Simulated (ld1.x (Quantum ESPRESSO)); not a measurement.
# Ti (Z = 22): ultrasoft pseudisation with LDA (PZ), scalar-relativistic reference atom.

* Element: Ti
* Generator: ld1.x (Quantum ESPRESSO) 7.5
* Type: ultrasoft
* Functional: LDA (PZ)
* Relativity: scalar-relativistic
* Frozen core: [Ne]
* Valence charge: 12
* Reference configuration: 3s2 3p6 3d2 4s1 4p0 (charge +1)
* Partial waves: 3s (bound): rcut 1.40, rcutus 1.85 bohr; 4s (bound): rcut 1.40, rcutus 1.85 bohr; 3p (bound): rcut 1.60, rcutus 1.75 bohr; 4p (bound, empty): rcut 1.60, rcutus 1.75 bohr; 3d (bound): rcut 1.55, rcutus 1.65 bohr; 3d channel at -0.45 Ry: rcut 1.55, rcutus 1.65 bohr
* Local potential: all-electron potential smoothed inside 1.60 bohr (lloc = -1)
* Core correction: a·sin(br)/r model core inside 0.95 bohr
* Augmentation charge: built from norm-conserving waves at rcut, not smoothed further

All-electron outer shells of the reference configuration (LDA (PZ), scalar-relativistic, ld1.x):

```csv
shell,level (eV),outermost node (bohr),outermost maximum (bohr)
2p,-451.32,–,0.22
3s,-69.63,0.40,0.87
3p,-46.15,0.37,0.90
3d,-11.64,–,0.97
4s,-10.60,1.24,2.74
4p,-6.78,1.37,3.31
```

Calculated quality:

- Largest excitation error: +1516 meV (all-electron minus pseudo) for 3s2 3p6 3d2 4s0 4p0, out of 7 test configurations
- Lowest eigenvalue of the overlap operator: 0.04 (s channel)

A Bessel basis up to 400 Ry misses an occupied level by 1.28 Ry, so cutoffs and ghosts were not judged. The potential misses its own reference levels by up to 1.1 eV, so it is not fit for use.

Generation and tests took about 2.7 s on one core of a shared server CPU.
